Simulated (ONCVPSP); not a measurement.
**Scattering properties, ONCV potential for Al (Z = 13)**

ONCVPSP 4.0.1 input, shortened (lines: element, Z, core and valence counts, functional; n l f; lmax; l rc ep ncon nbas qcut; lloc lpopt rc5 dvloc0; l nproj debl; icmod fcfact rcfact), PBE, scalar-relativistic:

```
  Al 13.00    3    1        4      upf
    1    0    2.00
    2    0    2.00
    2    1    6.00
    3    0    2.00
    2
    0    1.50    0.00    3    7    5.50
    1    1.50    0.14    4    8    5.20
    2    1.40    0.17    5    9    7.70
    4    5    1.25    0.00
    0    2    1.30
    1    1    1.70
    2    2    2.10
    3    2.00    1.55
```

The phase is arctan(r·R′/R) of the radial function R(r), unwrapped; energies in Ha, scanned from -2 to 5 Ha. A pole is an energy at which the radial function vanishes at the test radius. The pseudo phase is shifted by a multiple of π to meet the all-electron one at the reference energy, and phase errors are pseudo minus all-electron; the curves can meet again beyond the range given. Levels narrower than the energy grid can be missing from the lists of poles.

For each channel, where are the poles, and over which energies does the pseudopotential scatter like the atom?

```csv
channel,radius (bohr),reference energy (Ha),"poles, all-electron","poles, pseudo",unbroken range about the reference energy with phases within 0.05 rad,phase error 1 Ha above the reference energy (rad)
s,1.53,-0.54,3.94,3.93,the whole range,-0.000
p,1.53,0.14,4.12,2.38,-0.6 to 0.8,-0.072
d,1.42,0.17,3.97,3.97,the whole range,+0.000
```

Note: ghosts flagged at negative energy: s at -117.9 eV; no localised positive-energy state flagged. A true bound ghost makes a file unfit for plane-wave use.

Phases in the s channel:

```tsv
E (Ha)	all-electron	pseudo
-1.98	1.000	1.000
-1.80	0.945	0.944
-1.62	0.878	0.878
-1.44	0.797	0.797
-1.26	0.697	0.697
-1.08	0.574	0.573
-0.90	0.421	0.420
-0.72	0.237	0.236
-0.54	0.025	0.025
-0.36	-0.199	-0.199
-0.18	-0.414	-0.415
0.00	-0.606	-0.606
0.18	-0.766	-0.766
0.36	-0.895	-0.896
0.54	-1.000	-1.000
0.72	-1.085	-1.085
0.90	-1.153	-1.153
1.08	-1.211	-1.211
1.26	-1.258	-1.258
1.44	-1.299	-1.299
1.62	-1.334	-1.334
1.80	-1.365	-1.365
1.98	-1.391	-1.391
2.16	-1.415	-1.415
2.34	-1.437	-1.437
2.52	-1.456	-1.456
2.70	-1.474	-1.474
2.88	-1.491	-1.491
3.06	-1.506	-1.506
3.24	-1.521	-1.521
3.42	-1.534	-1.535
3.60	-1.548	-1.548
3.78	-1.560	-1.560
3.96	-1.572	-1.573
4.14	-1.584	-1.585
4.32	-1.596	-1.597
4.50	-1.608	-1.608
4.68	-1.619	-1.620
4.86	-1.631	-1.632
```

Timing: the ONCVPSP run behind this needed 3.6 s (wall time) on one thread (processor not recorded). The command was `oncvpsp.x < Al.dat > Al.out`.
